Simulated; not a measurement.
Dispersion coefficients C6 (hartree bohr^6) between ground-configuration atoms and ions, from the Casimir-Polder integral (3/pi) of alpha_A(iw) alpha_B(iw). All-electron calculation, scalar-relativistic Kohn-Sham, LDA (Slater exchange, Perdew-Wang correlation), spin-polarised, spherical densities, finite nucleus; open shells are filled with parallel spins first (spin-orbit coupling, left out, can overturn this in heavy ions); Fermi nuclear charge, rms radius of each element as measured or else 0.836 A^(1/3) + 0.57 fm. Program: a radial shooting solver on a logarithmic mesh with Libxc functionals. Response by self-consistent Sternheimer equations with the Hartree and adiabatic LDA kernel, the relativistic mass of each level held fixed and spin-orbit coupling left out. For heavy and open-shell atoms this level of theory can miss by tens of per cent.

C6       Bk     Ne    Fr+    Nd+   Ca3+
Bk     1816
Ne    87.07  7.409
Fr+   522.5  38.72  211.9
Nd+    1182  57.45  342.0  771.5
Ca3+  77.54  7.079  36.25  51.40  6.827

Static polarisabilities (bohr^3): Bk ([Rn] 5f9 7s2) 123.8, Ne ([Ne]) 3.057, Fr+ ([Rn]) 20.50, Nd+ ([Xe] 4f4 6s1) 83.98, Ca3+ ([Ne] 3s2 3p5) 2.537. The combination rule 2 Ca Cb / ((alpha_b/alpha_a) Ca + (alpha_a/alpha_b) Cb) gives 35.55 for Ca3+-Fr+, against 36.25 from the integral.

Timing: 5 timed runs behind this took 0.25 to 2.2 s of wall time each (median 1.4 s), on one thread (processor not recorded).
